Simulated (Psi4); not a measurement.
Someone meant to run HF/def2-SVP (Psi4) on I (SMILES [I+]), charge +1, triplet (core potentials on I).

Input for Psi4:
```
memory 20 MB

molecule {
1 3
I     0.00000000    0.00000000    0.00000000
}

set {
  basis def2-svp
  reference uhf
}

energy('scf')
print_variables()
```

What the program printed (banner, timings and long lists left out):

```
Traceback (most recent call last):
  File "psi4", line 357, in <module>
  File "site-packages/psi4/driver/inputparser.py", line 702, in process_input
  File "__init__.py", line 208, in sub
  File "site-packages/psi4/driver/inputparser.py", line 258, in process_memory_command
  File "site-packages/psi4/driver/p4util/util.py", line 215, in set_memory
psi4.driver.p4util.exceptions.ValidationError: set_memory(): Requested 19.1 MiB (20.0 MB); minimum 250 MiB (263 MB). Please, sir, I want some more.
```

Question: Diagnose this run.

Answer: The memory is far too small. The program stops before any SCF cycle: `psi4.driver.p4util.exceptions.ValidationError: set_memory(): Requested 19.1 MiB (20.0 MB); minimum 250 MiB (263 MB). Please, sir, I want some more.`. Mend: memory 2 GB.
```diff
-memory 20 MB
+memory 2 GB
```
The mended run converges to -296.29709 Eh.
